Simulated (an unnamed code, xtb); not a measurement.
One start, two levels: [SnO2(CH3)]−, start shape: trigonal planar.

```xyz
7

Sn    -0.9460     0.5763    -0.1235
O     -1.0428     1.9248    -1.3613
O     -2.4051     0.1755     0.9111
C      0.8669    -0.5281     0.1132
H      0.8582    -1.3893    -0.5550
H      1.7162     0.1106    -0.1292
H      0.9526    -0.8700     1.1446
```
Charge -1, spin multiplicity 1.

With GFN2-xTB in xtb 6.7.1 the first stationary point (very flat minimum (lowest mode 4 cm⁻¹; its symmetry is not resolved)) lies 3.25 kcal/mol below the start; the intended bonds are there, in a shape that is trigonal planar; point group Cs.

**Question.** What does B3LYP (VWN5)-D3(BJ)/def2-TZVPD with def2 ECPs, restricted as run in the unnamed code give from the same start?

**Answer.** The same connectivity: the first stationary point (very flat minimum (lowest mode 15 cm⁻¹; its symmetry is not resolved)) lies 5.46 kcal/mol below the start; the intended bonds are there, in a shape that is trigonal planar; point group Cs.
Bonds (Å): Sn1–O2 1.881, Sn1–O3 1.881, Sn1–C4 2.220, C4–H5 1.092, C4–H6 1.090, C4–H7 1.090; angles (°): O2–Sn1–O3 135.2, O2–Sn1–C4 112.4, O3–Sn1–C4 112.4, Sn1–C4–H5 109.0, Sn1–C4–H6 109.4, Sn1–C4–H7 109.4, H5–C4–H6 109.1, H5–C4–H7 109.1, H6–C4–H7 110.8.  Bonds are judged by distance (1.2 times the sum of covalent radii, 1.32 for bridging hydrogen, 1.5 where pieces are held stiffly; atoms across a flat four-ring of two O, N, S or halogen bridges, and doubly bridged s-block atoms, are not joined).
